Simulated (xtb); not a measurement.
xtb input (GFN2-xTB):

```bash
xtb mol.xyz --gfn 2 --sp --chrg 0 --uhf 1
```
mol.xyz:
```
8

Si     2.48089648     0.14726751    -0.25966688
O      0.92661076     0.28193441    -0.81462584
Si    -0.64608748     0.13746100    -0.48193863
Cl    -1.05412023    -1.77378224     0.13483089
Cl    -1.16250629     1.43415179     1.01875385
H      2.64787026    -1.17176598     0.40744881
H      3.36965275     0.26290569    -1.44393853
H     -1.43508399     0.44090360    -1.67496693
```

Output:

```
           -------------------------------------------------
          |                Calculation Setup                |
           -------------------------------------------------

           -------------------------------------------------
          |                 G F N 2 - x T B                 |
           -------------------------------------------------

        Reference                      10.1021/acs.jctc.8b01176
      * Hamiltonian:
        H0-scaling (s, p, d)           1.850000    2.230000    2.230000
        zeta-weighting                 0.500000
      * Dispersion:
        s8                             2.700000
        a1                             0.520000
        a2                             5.000000
        s9                             5.000000
      * Repulsion:
        kExp                           1.500000    1.000000
        rExp                           1.000000
      * Coulomb:
        alpha                          2.000000
        third order                    shell-resolved
        anisotropic                    true
        a3                             3.000000
        a5                             4.000000
        cn-shift                       1.200000
        cn-exp                         4.000000
        max-rad                        5.000000

          ...................................................
          :                      SETUP                      :
          :.................................................:
          :  # basis functions                  47          :
          :  # atomic orbitals                  43          :
          :  # shells                           17          :
          :  # electrons                        31          :
          :  max. iterations                   250          :
          :  Hamiltonian                  GFN2-xTB          :
          :  restarted?                      false          :
          :  GBSA solvation                  false          :
          :  PC potential                    false          :
          :  electronic temp.          300.0000000     K    :
          :  accuracy                    1.0000000          :
          :  -> integral cutoff          0.2500000E+02      :
          :  -> integral neglect         0.1000000E-07      :
          :  -> SCF convergence          0.1000000E-05 Eh   :
          :  -> wf. convergence          0.1000000E-03 e    :
          :  Broyden damping             0.4000000          :
          :  net charge                          0          :
          :  unpaired electrons                  1          :
          ...................................................

 iter      E             dE          RMSdq      gap      omega  full diag
   1    -18.2349040 -0.182349E+02  0.842E+00    2.74       0.0  T
   2    -18.3301696 -0.952655E-01  0.535E+00    2.21       1.0  T
   3    -18.3345346 -0.436504E-02  0.289E+00    2.73       1.0  T
   4    -18.3421164 -0.758177E-02  0.154E+00    2.43       1.0  T
   5    -18.3490866 -0.697019E-02  0.603E-01    2.60       1.0  T
   6    -18.3484949  0.591631E-03  0.397E-01    2.58       1.0  T
   7    -18.3490524 -0.557436E-03  0.149E-01    2.64       1.0  T
   8    -18.3491365 -0.841305E-04  0.539E-02    2.63       1.0  T
   9    -18.3491433 -0.679211E-05  0.237E-02    2.63       1.5  T
  10    -18.3491450 -0.174814E-05  0.737E-03    2.63       4.8  T
  11    -18.3491449  0.152586E-06  0.702E-03    2.63       5.0  T
  12    -18.3491451 -0.185374E-06  0.477E-03    2.63       7.4  T
  13    -18.3491451 -0.781649E-07  0.800E-04    2.63      44.2  T
  14    -18.3491452 -0.104011E-08  0.352E-04    2.63     100.3  T

   *** convergence criteria satisfied after 14 iterations ***

         #    Occupation            Energy/Eh            Energy/eV
      -------------------------------------------------------------
         1        2.0000           -1.0644383             -28.9648
       ...           ...                  ...                  ...
        10        2.0000           -0.4639083             -12.6236
        11        2.0000           -0.4439027             -12.0792
        12        2.0000           -0.4394570             -11.9582
        13        2.0000           -0.4367127             -11.8836
        14        2.0000           -0.4334698             -11.7953
        15        2.0000           -0.4322936             -11.7633
        16        1.0000           -0.3033855              -8.2555 (HOMO)
        17                         -0.2067853              -5.6269 (LUMO)
        18                         -0.1911154              -5.2005
        19                         -0.1791686              -4.8754
        20                         -0.1602815              -4.3615
        21                         -0.1549795              -4.2172
       ...                                ...                  ...
        43                          0.8531485              23.2154
      -------------------------------------------------------------
                  HL-Gap            0.0966002 Eh            2.6286 eV
             Fermi-level           -0.3114625 Eh           -8.4753 eV

 SCC (total)                   0 d,  0 h,  0 min,  0.010 sec
 SCC setup                      ...        0 min,  0.000 sec (  0.854%)
 Dispersion                     ...        0 min,  0.000 sec (  0.388%)
 classical contributions        ...        0 min,  0.000 sec (  0.147%)
 integral evaluation            ...        0 min,  0.002 sec ( 16.282%)
 iterations                     ...        0 min,  0.006 sec ( 53.169%)
 molecular gradient             ...        0 min,  0.003 sec ( 27.498%)
 printout                       ...        0 min,  0.000 sec (  1.542%)

         :::::::::::::::::::::::::::::::::::::::::::::::::::::
         ::                     SUMMARY                     ::
         :::::::::::::::::::::::::::::::::::::::::::::::::::::
         :: total energy             -18.288780299672 Eh    ::
         :: gradient norm              0.030768883594 Eh/a0 ::
         :: HOMO-LUMO gap              2.628625565829 eV    ::
         ::.................................................::
         :: SCC energy               -18.349135836143 Eh    ::
         :: -> isotropic ES            0.054740548647 Eh    ::
         :: -> anisotropic ES         -0.004194868256 Eh    ::
         :: -> anisotropic XC          0.000238744906 Eh    ::
         :: -> dispersion             -0.007674000403 Eh    ::
         :: repulsion energy           0.060355536470 Eh    ::
         :: add. restraining           0.000000000000 Eh    ::
         :: total charge              -0.000000000000 e     ::
         :::::::::::::::::::::::::::::::::::::::::::::::::::::

           -------------------------------------------------
          |                Property Printout                |
           -------------------------------------------------

    * Orbital Energies and Occupations

         #    Occupation            Energy/Eh            Energy/eV
      -------------------------------------------------------------
         1        2.0000           -1.0644383             -28.9648
       ...           ...                  ...                  ...
         4        2.0000           -0.7322207             -19.9247
         5        2.0000           -0.6032531             -16.4154
         6        2.0000           -0.5206475             -14.1675
         7        2.0000           -0.5178988             -14.0927
         8        2.0000           -0.5108124             -13.8999
         9        2.0000           -0.4666304             -12.6977
        10        2.0000           -0.4639083             -12.6236
        11        2.0000           -0.4439027             -12.0792
        12        2.0000           -0.4394570             -11.9582
        13        2.0000           -0.4367127             -11.8836
        14        2.0000           -0.4334698             -11.7953
        15        2.0000           -0.4322936             -11.7633
        16        1.0000           -0.3033855              -8.2555 (HOMO)
        17                         -0.2067853              -5.6269 (LUMO)
        18                         -0.1911154              -5.2005
        19                         -0.1791686              -4.8754
        20                         -0.1602815              -4.3615
        21                         -0.1549795              -4.2172
        22                         -0.1349383              -3.6719
        23                         -0.0598395              -1.6283
        24                         -0.0585339              -1.5928
        25                         -0.0453399              -1.2338
        26                          0.0068241               0.1857
        27                          0.0101428               0.2760
       ...                                ...                  ...
        43                          0.8531485              23.2154
      -------------------------------------------------------------
                  HL-Gap            0.0966002 Eh            2.6286 eV
             Fermi-level           -0.3114625 Eh           -8.4753 eV

     #   Z          covCN         q      C6AA      α(0)
     1  14 Si       2.673     0.439   177.736    29.278
     2   8 O        1.539    -0.422    21.364     6.235
     3  14 Si       3.376     0.588   106.850    20.476
     4  17 Cl       0.806    -0.233   106.427    15.781
     5  17 Cl       0.806    -0.232   106.386    15.778
     6   1 H        0.911    -0.057     4.273     3.233
     7   1 H        0.912    -0.056     4.235     3.219
     8   1 H        0.919    -0.027     3.576     2.958

 Mol. C6AA /au·bohr⁶  :       2943.734017
 Mol. C8AA /au·bohr⁸  :     137303.071612
 Mol. α(0) /au        :         96.959425

Wiberg/Mayer (AO) data.
largest (>0.10) Wiberg bond orders for each atom

 ---------------------------------------------------------------------------
     #   Z sym  total        # sym  WBO       # sym  WBO       # sym  WBO
 ---------------------------------------------------------------------------
     1  14 Si   2.815 --     2 O    0.975     6 H    0.888     7 H    0.888
     2   8 O    2.363 --     3 Si   1.189     1 Si   0.975
     3  14 Si   4.225 --     2 O    1.189     5 Cl   1.064     4 Cl   1.063
                             8 H    0.863
     4  17 Cl   1.212 --     3 Si   1.063
     5  17 Cl   1.213 --     3 Si   1.064
     6   1 H    0.995 --     1 Si   0.888
     7   1 H    0.995 --     1 Si   0.888
     8   1 H    0.999 --     3 Si   0.863
 ---------------------------------------------------------------------------

Topologies differ in total number of bonds
Writing topology from bond orders to xtbtopo.mol

molecular dipole:
                 x           y           z       tot (Debye)
 q only:        1.010       0.279      -0.414
   full:        0.643       0.096      -0.585       2.223
molecular quadrupole (traceless):
                xx          xy          yy          xz          yz          zz
 q only:        6.647       0.501      -5.337       3.593      -0.931      -1.311
  q+dip:        2.768      -1.065      -4.256       2.610      -1.732       1.488
   full:        4.451      -1.050      -4.673       2.490      -1.348       0.222

           -------------------------------------------------
          | TOTAL ENERGY              -18.288780299672 Eh   |
          | GRADIENT NORM               0.030768883594 Eh/α |
          | HOMO-LUMO GAP               2.628625565829 eV   |
           -------------------------------------------------

------------------------------------------------------------------------
------------------------------------------------------------------------
 total:
Note: The following floating-point exceptions are signalling: IEEE_UNDERFLOW_FLAG IEEE_DENORMAL
normal termination of xtb
 SCF:
```
